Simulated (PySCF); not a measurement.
## Substituent chemical shifts

Parent skeleton `[SiH3:1][GeH2:2][GeH3:3]`; one hydrogen on atom 1 is replaced by X. Hydrogens on one atom are averaged.

In vacuum, equivalent nuclei averaged, one conformer, non-relativistic Hamiltonian. PBE0/pcSseg-1 with gauge-including orbitals; PBE0-D3(BJ)/def2-SVP geometry; PySCF 2.14.0 with density-fitted response routines.

References, each an isolated molecule treated in the same way: TMS for ²⁹Si (σ = 351.99 ppm) and ¹H (σ = 31.27 ppm); ⁷³Ge (σ = 1330.28 ppm) against GeMe4.

Parent (X = H): Si1 -98.2, Ge2 -357.5, Ge3 -321.9, H(Si1) 3.74, H(Ge2) 3.49, H(Ge3) 3.67 ppm. Effects are Δδ = δ(X) − δ(H), positive for deshielding.

Known members:
```tsv
X	Si1	Ge2	Ge3	H(Si1)	H(Ge2)	H(Ge3)
2-furyl	+25.3	+5.3	-5.4	+0.89	+0.09	-0.01
OCHO	+86.6	+22.2	+10.8	+1.55	+0.22	+0.12
```

Four more derivatives gave (Δδ, ppm):
```csv
compound,Si1,Ge2,Ge3,H(Si1),H(Ge2),H(Ge3)
1,+61.8,-6.7,-3.4,+1.44,+0.04,+0.11
2,+43.1,-5.7,-9.2,+0.37,-0.01,-0.03
3,+82.7,-11.3,-4.5,+1.91,-0.03,+0.12
4,+62.5,+10.3,-9.1,+1.30,+0.16,+0.03
```

Their substituents are C2H5, NHSiH3, OSiH3, SSiH3. Which is which?

Results:

1: X = NHSiH3 ([SiH3]N[SiH2][GeH2][GeH3]); 2: X = C2H5 (CC[SiH2][GeH2][GeH3]); 3: X = OSiH3 ([SiH3]O[SiH2][GeH2][GeH3]); 4: X = SSiH3 ([SiH3]S[SiH2][GeH2][GeH3]).

Timing: 7 timed runs behind this (PBE0/pcSseg-1 NMR shielding; inputs of 11 to 18 atoms) took 16 to 79 s of wall time each (median 46 s), on one thread of various Arm Neoverse and Intel Xeon processors (where recorded). Some hosts were shared with other jobs.
